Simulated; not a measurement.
Ideal-gas functions of C₂H₄AlN, SMILES `C[C]1=[N][AlH]1` at 600 K and 1 bar, from a frequency run at PBE0-D4/def2-TZVP.

Molar mass 69.04 g/mol, point group Cs (symmetry number 1), electronic degeneracy 1, moments of inertia 23.665, 123.291, 143.847 u Å². Harmonic wavenumbers (cm⁻¹, unscaled): 125, 293, 313, 368, 451, 625, 727, 972, 995, 1164, 1371, 1451, 1454, 1572, 2000, 3037, 3123, 3127.

Use S(trans) = R[1.5 ln M + 2.5 ln T − 1.1517]; rotational temperatures θ = 24.2544 K / I; S(rot) = R[ln(√π/σ · √(T³/θAθBθC)) + 1.5]; for each mode x = 1.438777 ν̃/T, S = R[x/(eˣ − 1) − ln(1 − e⁻ˣ)] and H = RT x/(eˣ − 1); 1 cm⁻¹ = 0.0119627 kJ/mol; R = 8.31446 J/(mol·K).

Question: By hand: the entropy, in J/(mol·K).

Answer: Translation 176.2. Rotation: θ = 1.0249, 0.1967, 0.1686 K, giving 111.1. Vibration, mode by mode: 18.36, 11.42, 10.89, 9.62, 8.06, 5.69, 4.67, 2.94, 2.81, 2.04, 1.38, 1.18, 1.17, 0.93, 0.40, 0.05, 0.04, 0.04, in all 81.7. Electronic 0.0. Sum 369.0 J/(mol·K).

Question: By hand: H − E and G − E in kJ/mol, counted from the electronic energy.

Answer: Zero-point energy ½ × 23168 × 0.0119627 = 138.6; thermal vibration 26.8; translation, rotation and pV give 4 RT = 20.0. H − E = 185.4 kJ/mol, and G − E = 185.4 − 600 × 369.0/1000 = -36.0 kJ/mol.

Vibration gives 22 % of the entropy, 18.4 J/(mol·K) of it from the mode under 150 cm⁻¹: soft modes count most, and the harmonic formula is weakest for them.

Wall times of runs on this molecule (8 atoms): PBE0-D4/def2-TZVP relaxation, 44 s; PBE0-D4/def2-TZVP vibrational analysis, 80 s. They ran on 2 threads of Arm Neoverse V2. The hosts were shared, so the times are rough. The program was a development build.
